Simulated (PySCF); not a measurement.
Isomers of C7H14. The calculation used TDDFT PBE0/def2-SVPD, vertical, gas phase, core orbitals frozen in the response in PySCF 2.14.0, density-fitted response routines. Geometries: GFN2-xTB; one conformer of each isolated species. Triplets are in the Tamm–Dancoff approximation.

Question: Rank by computed lowest triplet energy, highest first.
A. ethylcyclopentane (`CCC1CCCC1`)
B. butylcyclopropane (`CCCCC1CC1`)
C. 2-methyl-2-hexene (`CCCC=C(C)C`)
D. 2,4-dimethyl-1-pentene (`C=C(C)CC(C)C`)

Answer: A (8.03 eV), B (7.53 eV), D (4.38 eV), C (4.25 eV).

```csv
SMILES,T1 (eV),gap (eV),LUMO (eV),α (au),S1 (eV),f (S1),S1 mainly
CCC1CCCC1,8.03,9.40,0.79,81.2,8.27,0.004,H→L (95%)
CCCCC1CC1,7.53,8.72,0.88,83.3,7.66,0.006,H→L (77%)
C=C(C)CC(C)C,4.38,7.52,0.46,85.9,6.69,0.017,H→L+1 (78%)
CCCC=C(C)C,4.25,7.19,0.59,86.8,6.24,0.011,H→L+1 (64%)
```

H and L stand for HOMO and LUMO.

- `CCC1CCCC1`: Löwdin shares by element: HOMO carbon 42% or more, hydrogen 10% or more (atoms not listed hold the other 49%); LUMO carbon 32% or more (atoms not listed hold the other 68%).
- `CCCCC1CC1`: Löwdin shares by element: HOMO carbon 72% or more (atoms not listed hold the other 28%); LUMO carbon 42% or more (atoms not listed hold the other 58%).
- `C=C(C)CC(C)C`: Löwdin shares by element: HOMO carbon 80% or more (atoms not listed hold the other 20%); LUMO carbon 55% or more, hydrogen 13% or more (atoms not listed hold the other 32%).
- `CCCC=C(C)C`: Löwdin shares by element: HOMO carbon 76% or more (atoms not listed hold the other 24%); LUMO carbon 48% or more (atoms not listed hold the other 52%).

Cost: 4 timed runs behind this (TDDFT PBE0/def2-SVPD; inputs of 21 atoms) took 47 s to 2.3 min of wall time each, on one thread of Arm Neoverse V1 or Intel Xeon Platinum 8259CL (where recorded). Some hosts were shared with other jobs, which can slow a run.
